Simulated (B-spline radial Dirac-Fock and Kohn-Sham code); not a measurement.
## Binding energies of I⁶⁺

System: iodine as I⁶⁺, [Kr] 4d10 5s1, inside a Watson sphere of charge -6 and radius 3 Å (a model of the Madelung potential; inside it an electron's potential energy is raised by 28.8 eV); nuclear rms radius 4.75 fm (A = 127).

Level of theory: multi-electron Dirac-Fock with separately optimised hole states, Breit and Lamb-shift corrections added in first order; a B-spline atomic structure program. Electron correlation is not included. Energies are counted from the vacuum level. Subshells whose hole state is unreliable or did not converge are left out.

All terms are in eV, carry their sign (relaxation lowers the binding energy) and add up to the binding energy; ⟨r⟩ is the mean radius of the orbital in the initial state.

```
subshell  −ε (Koopmans)  relaxation   Breit  self-energy  vacuum polarisation  binding energy  ⟨r⟩ (bohr)
       K        33408.9      -63.97  -76.90       -45.49                 6.30         33228.8       0.027
      L1         5299.5      -32.87   -7.32        -5.67                 0.73          5254.3       0.117
      L2         4961.1      -36.40  -12.34         0.37                -0.02          4912.7       0.099
      L3         4661.1      -35.05   -8.09        -0.16                -0.04          4617.8       0.104
      M1         1149.0      -12.71   -1.07        -1.16                 0.14          1134.2       0.312
      M2         1008.0      -13.15   -1.93         0.07                 0.00           993.0       0.303
      M3          950.0      -12.60   -1.12        -0.03                -0.01           936.3       0.314
      M4          704.8      -14.19   -0.62         0.11                -0.01           690.1       0.285
      M5          692.7      -13.96   -0.29         0.07                -0.01           678.6       0.289
      N2          204.6       -2.67   -0.32         0.02                 0.00           201.6       0.773
      N3          193.1       -2.47   -0.16         0.00                 0.00           190.5       0.798
      N4          108.3       -2.03   -0.04         0.02                 0.00           106.3       0.894
      N5          106.5       -1.96    0.01         0.02                 0.00           104.5       0.905
      O1          57.32       -0.15   -0.04        -0.05                 0.01           57.10       1.727
```

For the deepest level, K (1s), the Breit terms make up -0.231 % of the binding energy, QED -0.118 % and orbital relaxation -0.193 %.

Spin-orbit splittings: 2p 294.9 eV, 3p 56.73 eV, 3d 11.50 eV, 4p 11.11 eV, 4d 1.74 eV.

Values without a named source are computed, but for edge energies of neutral atoms, which are taken from tables.
